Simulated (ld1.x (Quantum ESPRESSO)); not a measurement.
How hard is this Re (Z = 75) TM potential?

```
Element                 : rhenium (Re)
Generator               : ld1.x (Quantum ESPRESSO) 7.5
Type                    : norm-conserving Troullier–Martins (Kleinman–Bylander form)
Functional              : PBE
Relativity              : scalar-relativistic
Frozen core             : [Kr] 4d10 4f14
Valence charge          : 15
Reference configuration : 5s2 5p6 5d5 6s1.75 6p0 (charge +0.25)
Partial waves           : 5s (bound): rc 1.85 bohr; 5p (bound): rc 1.50 bohr; 5d (bound): rc 2.00 bohr
Local potential         : all-electron potential smoothed inside 1.80 bohr (lloc = -1)
Core correction         : Bessel-smoothed model core inside 1.55 bohr
```

Occupied shells without a wave of their own: 6s. They enter only through the test configuration that unscreens the potential, and ld1.x also counts them in the model core charge.

The pseudo-atom Hamiltonian at the reference potential is diagonalised in spherical Bessel functions j_l(qr) that vanish at 20 bohr, with q² up to the cutoff. All-electron valence levels (Ry): 5s -6.4003, 6s -0.5554, 5p -3.5903, 6p -0.1936, 5d -0.5264.

Question: How do the lowest levels (Ry) of each channel move with the cutoff, and are there ghosts?

Answer:

```csv
cutoff (Ry),s #1,s #2,s #3,p #1,p #2,p #3,p #4,d #1,d #2,f #1,Σ f·Δε (mRy)
8,-6.3050,-0.5105,-0.0457,-3.2654,-0.1404,0.0163,0.1401,-0.1877,0.0257,0.0728,3868.5
12,-6.3552,-0.5220,-0.0471,-3.4370,-0.3747,-0.0242,0.0732,-0.3418,0.0194,0.0728,1947.6
18,-6.3686,-0.5240,-0.0473,-17.8296,-3.4608,-0.1419,0.0163,-0.4736,0.0162,0.0728,1115.6
25,-6.3895,-0.5279,-0.0478,-62.7957,-3.5118,-0.1629,0.0116,-0.5140,0.0154,0.0728,558.9
35,-6.3987,-0.5298,-0.0480,-122.5163,-3.5654,-0.1760,0.0090,-0.5260,0.0151,0.0728,155.3
40,-6.3988,-0.5298,-0.0480,-135.7628,-3.5758,-0.1782,0.0086,-0.5264,0.0151,0.0728,90.7
50,-6.3996,-0.5300,-0.0480,-150.5523,-3.5875,-0.1807,0.0081,-0.5264,0.0151,0.0728,18.5
60,-6.4001,-0.5301,-0.0480,-151.8124,-3.5889,-0.1810,0.0080,-0.5264,0.0151,0.0728,9.0
80,-6.4003,-0.5301,-0.0480,-153.8282,-3.5895,-0.1811,0.0080,-0.5265,0.0151,0.0728,5.0
100,-6.4003,-0.5301,-0.0480,-155.8733,-3.5902,-0.1812,0.0080,-0.5265,0.0151,0.0728,0.5
120,-6.4003,-0.5301,-0.0480,-156.0126,-3.5903,-0.1812,0.0080,-0.5265,0.0151,0.0728,0.2
400,-6.4003,-0.5301,-0.0480,-156.1609,-3.5903,-0.1812,0.0080,-0.5265,0.0151,0.0728,0.0
```

Result: ghost state, extra bound levels that the all-electron valence spectrum of the same l lacks: p at -2124.7 eV (a true bound ghost makes a file unfit for plane-wave use); 10 mRy is reached at 60 Ry and 1 mRy at 100 Ry.

Note: ghost state, extra bound levels that the all-electron valence spectrum of the same l lacks: p at -2124.7 eV. A true bound ghost makes a file unfit for plane-wave use. The potential misses its own reference levels by up to 0.3 eV. ld1.x takes every shell without a wave as core, so the model core holds the 6s electrons as well and exchange and correlation see them twice. This cancels in the reference configuration, but the file is broken for other ones, and its errors say nothing about a proper core correction. Its largest configuration-test error is +513 meV.

The calculation behind this took 3 s of wall time on one thread (processor not recorded).
